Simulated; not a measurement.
Am2+, configuration [Xe] 4f14 5d10 5f7 6s1.5 6p6 7p0.5 (fractional occupations, a model configuration).

Method: scalar-relativistic Kohn-Sham, r2SCAN, spin-unpolarised, spherical densities, finite nucleus; meta-GGA in the generalised Kohn-Sham scheme; Fermi nuclear charge, rms radius 5.9048 fm; computed with a radial shooting solver on a logarithmic mesh with Libxc functionals.

Energy parts (Ry):
| part | energy |
|---|---|
| total | -60735.8900 |
| kinetic | 72323.6796 |
| electron-nucleus | -154457.0713 |
| Hartree | 22397.4581 |
| exchange-correlation | -999.9565 |

Orbitals (lengths in bohr, moments of r in powers of bohr; <r^-3> diverges for s and p1/2; r(max) is where P^2 peaks):
orbital  occ.  eigenvalue (Ry)      <r>  <r^-3>    r(max)
1s          2        -9228.169  0.01301       -  0.007661
2s          2        -1750.720  0.05458       -   0.04594
2p          6        -1438.582  0.05131   54530   0.03961
3s          2        -448.6273   0.1408       -    0.1302
3p          6        -362.3493   0.1458   13420    0.1338
3d         10        -290.7852   0.1329    1443    0.1097
4s          2        -117.9639   0.3039       -    0.2896
4p          6        -89.72082   0.3284    3591    0.3108
4d         10        -62.36659   0.3403   354.7    0.3136
4f         14        -33.89126   0.3339   80.20    0.2714
5s          2        -27.50884   0.6283       -    0.5981
5p          6        -18.67428   0.7076   869.4    0.6649
5d         10         -9.58025   0.8246   71.35    0.7462
6s        1.5         -5.04466    1.387       -     1.269
6p          6         -2.93697    1.706   137.9     1.521
5f          7         -1.39543    1.288   7.566    0.9525
7p        0.5         -0.77782    4.479   16.27     4.079

The highest occupied level is 7p at -10.583 eV. The density falls to 0.001 e/bohr^3 at r = 4.10 bohr.

Cost: the run behind this took 0.19 s (wall time) on one thread (processor not recorded).
